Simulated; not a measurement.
Values are calculated unless marked as measured or tabulated.
All-electron atom: the praseodymium ion Pr3+ in [Xe] 4f2.

Code: a radial shooting solver on a logarithmic mesh with Libxc functionals. Model: scalar-relativistic Kohn-Sham, BLYP, spin-polarised, spherical densities, point nucleus; open shells are filled with parallel spins first (spin-orbit coupling, left out, can overturn this in heavy ions).

Energy parts (eV):
total: -251344.06
kinetic: 266977.79
electron-nucleus: -608122.65
Hartree: 95667.66
exchange-correlation: -5866.86

Orbitals (lengths in bohr, moments of r in powers of bohr):
orbital  occ.  eigenvalue (eV)      <r>      <r^4>
1s down     1        -41852.61  0.02409  1.645e-06
1s up       1        -41852.61  0.02409  1.645e-06
2s up       1        -6758.418   0.1031  0.0002697
2s down     1        -6758.413   0.1031  0.0002697
2p up       3        -6050.468  0.09054  0.0001980
2p down     3        -6050.465  0.09054  0.0001980
3s up       1        -1482.489   0.2724    0.01087
3s down     1        -1481.934   0.2724    0.01086
3p up       3        -1258.326   0.2705    0.01136
3p down     3        -1257.775   0.2705    0.01134
3d up       5        -943.5030   0.2476   0.009363
3d down     5        -943.0732   0.2475   0.009343
4s up       1        -319.4291   0.6214     0.2759
4s down     1        -317.8470   0.6213     0.2758
4p up       3        -246.0440   0.6578     0.3615
4p down     3        -244.4560   0.6577     0.3616
4d up       5        -141.0653   0.7230     0.5963
4d down     5        -139.4833   0.7232     0.5984
5s up       1         -65.8024    1.464      8.394
5s down     1         -64.8832    1.472      8.589
5p up       3         -47.1171    1.676      15.01
5p down     3         -46.4096    1.688      15.47
4f up       2         -30.2183    1.008      4.185
4f down     0         -28.8269    1.024      4.614

The highest occupied level is 4f up at -30.218 eV. For comparison, the ionisation energy in NIST's Atomic Spectra Database is 38.98 eV (semi-empirical). In exact Kohn-Sham theory the highest level is minus the ionisation energy, but local and semilocal functionals leave it too shallow, through self-interaction and a potential that decays too fast; potentials with the right tail come closer.

Run time: the run behind this took 0.21 s of wall time on one thread (processor not recorded).
